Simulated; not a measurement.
`C[O][W]([OH])([OH])([OH])=[S]` + `CNCO` → `CN(C)CO` + `[OH][W]([OH])([OH])([OH])=[S]`  (substitution at a C–O bond)

Calculated with an electronic-structure code (gas phase, PBE0-D4/def2-TZVP geometries, no zero-point term in ΔE). CBS: MP2 limit from def2 TZ/QZ plus the TZ coupled-cluster correction, frozen cores. DFT in def2-TZVPP. B3LYP here is the variant with VWN-RPA as its local correlation; programs differ in this. HSE06 is defined as in plane-wave codes. Elements past krypton have def2 core potentials. For W outer-core shells are correlated without core-valence functions, which leaves a few kJ/mol of doubt a bond. Each species was taken in one conformer, which may not be the lowest.

```
             level  ΔE (kcal/mol)  difference from CCSD(T)/CBS
       LDA (SPW92)           -5.5                         -1.3
            PBE-D4           -3.5                          0.7
         revPBE-D4           -4.1                          0.1
           BLYP-D4           -2.5                          1.7
            B97M-V           -3.7                          0.5
          B3LYP-D4           -2.7                          1.5
        r2SCANh-D4           -3.9                          0.3
        r2SCAN0-D4           -4.2                          0.0
          BHLYP-D4           -2.8                          1.4
      CAM-B3LYP-D4           -3.3                          0.9
           ωB97X-V           -3.9                          0.3
           ωB97M-V           -4.5                         -0.3
            B2PLYP           -2.9                          1.3
          PBE-QIDH           -4.1                          0.1
               PBE           -3.3                          0.9
            revPBE           -2.3                          1.9
              BLYP           -1.7                          2.5
            r2SCAN           -3.8                          0.4
              PBE0           -3.7                          0.5
           r2SCANh           -3.9                          0.3
             HSE06           -3.7                          0.5
             BHLYP           -2.8                          1.4
         CAM-B3LYP           -3.2                          1.0
           LC-ωPBE           -4.1                          0.1
RPA@PBE/def2-TZVPP           -3.3                          0.9
       HF/def2-SVP           -1.1                          3.1
      MP2/def2-SVP           -3.4                          0.8
     CCSD/def2-SVP           -2.8                          1.4
  CCSD(T)/def2-SVP           -2.7                          1.5
     HF/def2-TZVPP           -1.8                          2.4
    MP2/def2-TZVPP           -4.4                         -0.2
SCS-MP2/def2-TZVPP           -3.6                          0.6
   CCSD/def2-TZVPP           -3.7                          0.5
CCSD(T)/def2-TZVPP           -3.7                          0.5
     HF/def2-QZVPP           -1.7                          2.5
    MP2/def2-QZVPP           -4.7                         -0.5
SCS-MP2/def2-QZVPP           -3.9                          0.3
      HF/CBS(def2)           -1.7                          2.5
     MP2/CBS(def2)           -5.0                         -0.8
    CCSD/CBS(def2)           -4.3                         -0.1
       CCSD(T)/CBS           -4.2                            0
```

Largest T1 diagnostic among the species: 0.022, so the coupled-cluster value is less sure than usual.

From BLYP to BHLYP (50 % exact exchange), in def2-TZVPP and without D4, ΔE moves by −1.1 kcal/mol. In def2-TZVPP, CCSD(T) changes the Hartree–Fock value by −2.0 kcal/mol (the triples alone add +0.0 kcal/mol) and MP2 changes it by −2.7 kcal/mol.

CCSD(T)/CBS has its own doubt, a few kJ/mol and more with outer-core shells, so smaller differences from it don't rank the levels.

Wall times of runs on species here (10 to 14 atoms): revPBE-D4/def2-TZVPP single point (4 runs), 2.2 to 7.5 s each on 2 to 4 threads, plus one NVIDIA H100 GPU for 2 of the runs; LC-wPBE/def2-TZVPP single point (4 runs), 3.1 to 9 s each on 2 to 4 threads, plus one NVIDIA H100 GPU for 2 of the runs; CAM-B3LYP-D4/def2-TZVPP single point (4 runs), 3.8 to 6 s each on 2 to 4 threads, plus one NVIDIA H100 GPU for 2 of the runs; CCSD(T)/def2-SVP single point (4 runs), 5.5 to 6.5 s each on 2 to 4 threads, plus one NVIDIA H100 GPU for 2 of the runs; MP2/def2-QZVPP single point (4 runs), 6.5 to 35 s each on 2 to 4 threads, plus one NVIDIA H100 GPU for 2 of the runs; PBE0-D4/def2-TZVP vibrational analysis (4 runs), 58 s to 3.4 min each on 2 to 4 threads, plus one NVIDIA H100 GPU for 2 of the runs. They ran on various AMD EPYC, Arm Neoverse and Intel Xeon processors (where recorded). Some hosts and some GPUs were shared, so the times are rough. The program was a development build.
